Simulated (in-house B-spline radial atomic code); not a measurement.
## Ionising Db6+ with different functionals

Computed with an all-electron radial atomic-structure program (B-spline basis): four-component Dirac-Coulomb Hamiltonian, Fermi nucleus of rms radius 5.95995 fm, spin-restricted, spherical fractional occupations for the functionals. The ionisation energy is the difference of two self-consistent energies, [Rn] 5f13 → [Rn] 5f12, without Breit or QED terms; ε is the level of the shell that loses the electron (mean over j). The electron is taken from both j subshells in proportion to 2j + 1, so the result is a j average, not the step between ground levels.

Hybrids are left out here: with spherical fractional occupations of an open shell their exact exchange keeps a self-interaction that integer-occupation calculations don't have.

```tsv
method	rung	ΔSCF (eV)	-ε(5f) (eV)
LDA VWN5	LDA	107.54	96.87
relativistic LDA	LDA	107.81	97.13
LDA PW92	LDA	107.53	96.86
LDA exchange-only	LDA	105.49	94.84
PBE	GGA	107.28	96.60
PBEsol	GGA	107.31	96.63
BLYP	GGA	106.96	96.30
RPBE	GGA	107.23	96.55
PW91	GGA	107.36	96.69
BP86	GGA	107.36	96.69
AM05	GGA	?	?
OLYP	GGA	?	?
```

What does OLYP give?

ΔSCF 107.99 eV, and -ε(5f) = 97.27 eV.

What does AM05 give?

ΔSCF 107.35 eV, and -ε(5f) = 96.67 eV.

How do they compare with the NIST value?

NIST lists 99 eV ± 2 (tabulated theory, ground level to ground level). Errors run from +6.59 to +9.09 eV. The correlated functionals all miss on the same side by more than they spread, so the cause is common to them (Breit-QED terms, spin polarisation, the choice among j levels, multiplet and fine-structure energies, or a listed next ion that isn't the cheapest removal here) and closeness doesn't rank the functionals.

Time and hardware: 12 timed runs behind this took 2.5 to 2.9 s of wall time each (median 2.5 s), on one thread (processor not recorded).
